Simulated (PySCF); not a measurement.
Spinor energies of Pa⁸⁷⁺ (protactinium, charge +87)

Start: [He] 2s2. Calculated with PySCF 2.14 in an uncontracted even-tempered set (16 s from 88 bohr⁻², ratio 2.4; 13 p from 110 bohr⁻², ratio 2.4; 5 d from 360 bohr⁻², ratio 2.6; 4 f from 530 bohr⁻², ratio 2.6): generalised Hartree-Fock with the X2C-1e Hamiltonian and a Gaussian nucleus; one run each with spin-orbit coupling (SO) switched off, then screened by Boettger's factors.

```tsv
spinor shell	electrons	ε, spin-free (eV)	ε, screened SO (eV)	weight of nominal j (screened SO)	rms radius, screened SO (bohr)
1s1/2	2	-125454.7	-125454.7	1.000	0.0155
2s1/2	2	-31576.1	-31576.1	1.000	0.0605
```

```json
{"quantity": "E (hartree)", "spin-free": "-11725.30892", "screened SO": "-11725.30892"}
{"quantity": "M_J", "spin-free": "0", "screened SO": "0"}
{"quantity": "⟨J²⟩", "spin-free": "0.000", "screened SO": "0.000"}
{"quantity": "⟨L²⟩", "spin-free": "0.000", "screened SO": "0.000"}
{"quantity": "⟨S²⟩", "spin-free": "0.000", "screened SO": "0.000"}
```

Breit and QED terms are absent; they matter most for the inner s and p1/2 levels.

Densities and radii are taken from the X2C orbitals without a picture-change correction, which distorts them close to the nucleus.

Without spin-orbit coupling the j labels of p, d and f shells carry no meaning; the spin-free column gives the mean over the occupied spinors of each nl shell.
